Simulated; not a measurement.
Consider the redistribution: `[NH2][Al]([OH])[SiH3]` + `C[O][Sn][F]` → `[F][Sn][O][SiH3]` + `[CH3][Al]([NH2])[OH]`.

Computed with an electronic-structure code on PBE0-D4/def2-TZVP structures; ΔE is electronic, products minus reactants. CBS: MP2 limit from def2 TZ/QZ plus the TZ coupled-cluster correction, frozen cores. Functionals use def2-TZVPP. def2 core potentials past Kr. For Sn outer-core shells are correlated without core-valence functions, which leaves a few kJ/mol of doubt a bond. One conformer a species, not always the lowest.

```json
{"species": "`[NH2][Al]([OH])[SiH3]`", "r2SCAN energy (Eh)": "-665.55721"}
{"species": "`C[O][Sn][F]`", "r2SCAN energy (Eh)": "-429.41623"}
{"species": "`[F][Sn][O][SiH3]`", "r2SCAN energy (Eh)": "-680.84635"}
{"species": "`[CH3][Al]([NH2])[OH]`", "r2SCAN energy (Eh)": "-414.19784"}
```

(1) Work out ΔE.

Largest T1 diagnostic among the species: 0.017.

Answers

(1) ΔE = (-680.84635) + (-414.19784) − (-665.55721) − (-429.41623) = -0.07075 Eh = -185.8 kJ/mol. CCSD(T)/CBS gives -195.5 kJ/mol.

From PBE to PBE0 (25 % exact exchange), in def2-TZVPP and without D4, ΔE moves by −12.2 kJ/mol. At CCSD(T), def2-SVP lies +26.2 kJ/mol from the extrapolated value and def2-TZVPP +3.8 kJ/mol.

Wall times of runs on species here (7 to 10 atoms): PBE0-D4/def2-TZVPP single point (4 runs), 2.5 to 6.5 s each; PBE0-D4/def2-TZVP vibrational analysis (3 runs), 2.2 to 2.8 min each. They ran on 2 threads of AMD EPYC 7R13 or Arm Neoverse V1 (where recorded). Some hosts were shared, and the program was a development build.
